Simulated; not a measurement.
Reactions of CH4AlClO, SMILES `C[O][AlH][Cl]`.

Computed with an electronic-structure code on PBE0-D4/def2-TZVP structures; ΔE is electronic, products minus reactants. CCSD(T)/CBS is the MP2 limit (def2-TZVPP, def2-QZVPP) plus CCSD(T) − MP2 in def2-TZVPP, frozen cores. This one scheme is used for every species, atoms too. Functionals use def2-TZVPP. Open shells (•) are unrestricted, without spin–orbit coupling. One conformer a species, not always the lowest.

```
                                                                 reaction  CCSD(T)/CBS(def2) (kJ/mol)
                    `C[O][AlH][Cl]` → `[CH2]` (triplet) + `[OH][AlH][Cl]`                           ?
                       `C[O][AlH][Cl]` + `[CH3]`• → `C[O][Al][Cl]`• + CH₄                           ?
              `C[O][AlH][Cl]` + `N[SiH3]` → `[SiH3][NH][AlH][Cl]` + CH₃OH                           ?
                                   `C[O][AlH][Cl]` → `[AlH2][Cl]` + `C=O`                         249
                 `C[O][AlH][Cl]` + `[SiH3]S` → `C[O][AlH][S][SiH3]` + HCl                          47
`C[O][AlH][Cl]` + `C[NH][AlH][NH2]` → `C[NH][AlH][Cl]` + `C[O][AlH][NH2]`                          -5
                              `C[O][AlH][Cl]` + H• → `C[O][Al][Cl]`• + H₂                         -84
                                   `C[O][AlH][Cl]` → `C[O][Al][Cl]`• + H•                         377
                   `C[O][AlH][Cl]` + `N=CS` → `C/N=C/S` + `[OH][AlH][Cl]`                         -38
                   `C[O][AlH][Cl]` + `BNBNC` → `B[NH][AlH][O]C` + `CNBCl`                          69
```

Fill in the missing values. (Estimate.)

Computed: `C[O][AlH][Cl]` → `[CH2]` (triplet) + `[OH][AlH][Cl]`: +375.0 kJ/mol; `C[O][AlH][Cl]` + `[CH3]`• → `C[O][Al][Cl]`• + CH₄: -95.6 kJ/mol; `C[O][AlH][Cl]` + `N[SiH3]` → `[SiH3][NH][AlH][Cl]` + CH₃OH: +32.1 kJ/mol.

Largest T1 diagnostic: 0.015, for `C=O`.

Wall-clock times of runs on species here (2 to 13 atoms): PBE0-D4/def2-TZVPP single point (23 runs), 0.05 to 6.5 s each on 2 to 4 threads; CCSD(T)/def2-TZVPP single point (23 runs), 0.1 s to 6.9 min each on 2 to 4 threads, plus one NVIDIA H100 GPU for one of the runs; PBE0-D4/def2-TZVP relaxation (23 runs), 0.15 to 83 s each on 2 to 4 threads; MP2/def2-QZVPP single point (11 runs), 5.5 to 37 s each on 2 to 4 threads. They ran on various AMD EPYC, Arm Neoverse and Intel Xeon processors (where recorded). Some hosts and some GPUs were shared with other jobs. The program was a development build.
